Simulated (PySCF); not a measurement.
A GIAO shielding run with PySCF (density fitting, scalar relativity only through the core potential, gas phase) on Mo(CS)(CO)5 (SMILES [O+]#[C-]->[Mo](<-[C-]#[O+])(<-[C-]#[O+])(<-[C-]#[O+])(<-[C-]#[O+])<-[C-]#[S+]):

```
$ OMP_NUM_THREADS=1 python probes_run.py task.json out

{"job": {"kind": "nmr", "xc": "PBE0", "basis": {"default": "pcSseg-1", "Mo": "def2-TZVP"}}, "charge": 0, "multiplicity": 1}
Mo     0.004680    -0.003641    -0.048160
C     -0.018145    -0.015466     1.953884
S     -0.041359    -0.024123     3.501824
C      0.021479     0.010391    -2.134112
O      0.028408     0.019272    -3.274186
C      2.060329    -0.000779     0.002118
O      3.200003     0.000152     0.052126
C     -2.050935    -0.008478    -0.039625
O     -3.191475    -0.012739    -0.014582
C      0.001450     2.051631    -0.003704
O     -0.001974     3.191436     0.044483
C      0.008057    -2.059817    -0.026927
O      0.010133    -3.199948     0.009070
```

Hardware: 1 thread of an Arm Neoverse V1, shared host. The job also computes population analyses, field gradients.

Problem. How large is the calculation?

Solution. 106 electrons, 251 basis functions and 1371 auxiliary functions.

Problem. How long does it take, and how much memory does it need?

Solution. 88 s of wall time, with 16 SCF cycles and 5 response iterations; peak memory 1.4 GiB. Times on a shared host scatter by some tens of per cent.

Problem. And these other runs on the same molecule and hardware: GIAO shielding at wB97X-D/pcSseg-1 (def2-TZVP on Mo)?

Solution. wB97X-D/pcSseg-1 (def2-TZVP on Mo): 251 functions, 84 s.
